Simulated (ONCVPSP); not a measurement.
# What the settings do to the ONCV potential of uranium

Base potential:

uranium (U), optimised norm-conserving Vanderbilt (ONCV), made with ONCVPSP 4.0.1 (Wu-Cohen, scalar-relativistic). Core [Xe] 4f14 5d10, reference 5f3 6s2 6p6 6d1 7s1.5 7p0.5. Waves: 6s+7s: rc 2.15 bohr, ncon 3, nbas 7, qcut 5 1/bohr, 2 projectors; 6p+7p: rc 2.75 bohr, ncon 4, nbas 8, qcut 6.3 1/bohr, 2 projectors; 6d: rc 3.50 bohr, ncon 3, nbas 8, qcut 5.1 1/bohr, 2 projectors, debl 2.5 Ha; 5f: rc 1.25 bohr, ncon 3, nbas 8, qcut 8.4 1/bohr, 2 projectors, debl 3.9 Ha. Local part: polynomial inside 1.20 bohr (lpopt 1, dvloc0 4 Ha). Core correction: none.

All-electron outer shells of the reference configuration (Wu-Cohen, scalar-relativistic, ld1.x):

```json
{"shell": "5p", "level (eV)": "-207.89", "outermost node (bohr)": "0.41", "outermost maximum (bohr)": "0.71"}
{"shell": "5d", "level (eV)": "-99.64", "outermost node (bohr)": "0.43", "outermost maximum (bohr)": "0.80"}
{"shell": "6s", "level (eV)": "-48.61", "outermost node (bohr)": "0.78", "outermost maximum (bohr)": "1.35"}
{"shell": "6p", "level (eV)": "-23.95", "outermost node (bohr)": "0.89", "outermost maximum (bohr)": "1.61"}
{"shell": "7s", "level (eV)": "-4.72", "outermost node (bohr)": "1.75", "outermost maximum (bohr)": "3.46"}
{"shell": "5f", "level (eV)": "-4.04", "outermost node (bohr)": "0.44", "outermost maximum (bohr)": "1.07"}
{"shell": "6d", "level (eV)": "-2.90", "outermost node (bohr)": "1.07", "outermost maximum (bohr)": "2.41"}
{"shell": "7p", "level (eV)": "-1.45", "outermost node (bohr)": "2.21", "outermost maximum (bohr)": "4.85"}
```

Cutoffs, loose and tight: the cutoffs (Ha) at which the residual kinetic energy of the hardest occupied pseudo-wave falls to 1 and 0.1 mHa per electron. They do not see the model core or the augmentation charge, which bear on the density cutoff. Test errors are all-electron minus pseudo excitation energies from the reference, over the configurations 5f3 6s2 6p6 6d1 7s2 7p0; 5f3 6s2 6p6 6d1 7s1 7p0; 5f3 6s2 6p6 6d1 7s0 7p0; 5f3 6s2 6p6 6d0 7s2 7p0. A dash means not determined; rows that change the core or the reference have their own tests. The largest error is taken over the tests solved by every variant that gives reliable tests at all: 5f3 6s2 6p6 6d0 7s2 7p0; 5f3 6s2 6p6 6d1 7s0 7p0; 5f3 6s2 6p6 6d1 7s1 7p0.

A true bound ghost makes a file unfit for plane-wave use even where its test errors are small: the radial tests pick states by their node count and pass the ghost by.

```tsv
change	outcome	cutoff, loose	cutoff, tight	bound ghosts	GHOST(+) flags above zero	largest test error (meV)
base	generated	158 Ha	251 Ha	s	p	-9.9
s: rc 2.56	generated	158 Ha	251 Ha	s	p	-11
core correction Teter function fitted to the true core (icmod 2), fcfact 0.3	generated	158 Ha	251 Ha	s	p	-11
p: rc 3.42	generated	158 Ha	251 Ha	s	p	-11
p: nbas 9	generated	158 Ha	251 Ha	s	p	-9.9
```

Question: What comes out with this change to the base: local potential polynomial inside 1.20 bohr (lpopt 1, dvloc0 2.5 Ha)?

Answer: outcome: generated; cutoff, loose: 158 Ha; cutoff, tight: 251 Ha; bound ghosts: s; GHOST(+) flags above zero: p, d; largest test error (meV): +6.6.

Question: What comes out with this change to the base: p: qcut 7.7?

Answer: outcome: failed: oncvpsp: lschvkbb ERROR 3 1 100. Cause: the bound-state solver with the separable projectors failed.

Question: What comes out with this change to the base: s: qcut 7; p: qcut 8.8; d: qcut 7.1; f: qcut 11.7?

Answer: outcome: failed: ERROR pspot: first pseudo wave function has node, program will stop. Cause: the optimised pseudo-wave of the first projector has a node, so the radial equation cannot be inverted for a potential.

Time and hardware: 8 timed runs behind this (2 unconverged or failed) lasted 0.3 to 7.8 s of wall time each (median 7.2 s), on one thread (processor not recorded).
